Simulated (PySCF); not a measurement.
Spectrum to structure. Method used: PySCF, TDDFT PBE0/def2-SVPD, vertical, gas phase, core orbitals frozen in the response. Geometries: GFN2-xTB, one conformer each.

```
state  ν̃ (cm⁻¹)       f  main configurations (H = HOMO, L = LUMO)
   S1      42820   0.022                                 H→L (85%)
   S2      46780   0.060      H→L+1 (70%), H-1→L (14%), H-2→L (8%)
   S3      47840   0.019                   H-1→L (80%), H→L+1 (9%)
   S4      50060   0.044                             H-1→L+1 (90%)
   S5      52610   0.019   H→L+2 (33%), H-2→L (28%), H-2→L+1 (16%)
   S6      53030  0.0027                H-2→L+1 (52%), H→L+2 (26%)
   S7      54940   0.056                  H→L+3 (64%), H-3→L (15%)
   S8      56260  0.0095                H-1→L+2 (64%), H→L+4 (12%)
```

Triplets computed (Tamm–Dancoff): 4.68, 4.74, 5.20 eV.

Question: Which structure fits?
A. `CCCCC[SiH3]`
B. `CC(C)[SiH](C)C`
C. `C#CP(C)CP`

Answer: C. Its S1, at 5.31 eV, is the lowest among the candidates; the nearest of the others has S1 at 7.33 eV. S1 is HOMO→LUMO (85%). Löwdin shares by element: HOMO phosphorus 45% or more, carbon 39% or more (atoms not listed hold the other 16%); LUMO carbon 51% or more, phosphorus 19% or more (atoms not listed hold the other 30%). At the same level the other candidates give, for their lowest levels:
- `CCCCC[SiH3]`: 7.60 eV (f 0.025); 8.22 eV (f 0.009); 8.39 eV (f 0.143); 8.42 eV (f 0.075); 8.54 eV (f 0.005); T1 7.25 eV; HOMO -8.20, LUMO 0.53 eV
- `CC(C)[SiH](C)C`: 7.33 eV (f 0.000); 7.69 eV (f 0.012); 7.71 eV (f 0.017); 8.06 eV (f 0.038); 8.16 eV (f 0.022); T1 7.20 eV; HOMO -7.71, LUMO 0.69 eV

The values belong to the conformer `[CH:1]#[C:2][P:3]([CH3:4])[CH2:5][PH2:6]`: C2–P3–C5–P6 77°, H–P6–C5–P3 -47°, H–P6–C5–P3 45°.

Timing: 3 timed runs behind this (TDDFT PBE0/def2-SVPD; inputs of 14 to 20 atoms) took 39 to 82 s of wall time each, on one thread of Arm Neoverse N1 or Arm Neoverse V1 (where recorded). Some hosts were shared with other jobs, which can slow a run.
